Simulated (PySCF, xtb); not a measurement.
Al(Cl)2(OH)(MeCN) (C2H4AlCl2NO), SMILES C(#N)C.[Cl][Al]([OH])[Cl] (of its parts, which are bonded in the computed structure), neutral, multiplicity 1.

GFN2-xTB (xtb 6.7.1) at its own geometry gives an orbital gap of 3.18 eV and a dipole moment of 8.26 D.

Geometry: PBE-D3(BJ)/def2-SVP. The values are those of a single conformer.

Task: What does B3LYP/def2-TZVP run with PySCF give? (The exact figures need the calculation; the answer reports its results.)

Result: gap 5.92 eV (levels -7.58 and -1.66 eV), dipole 8.37 D.
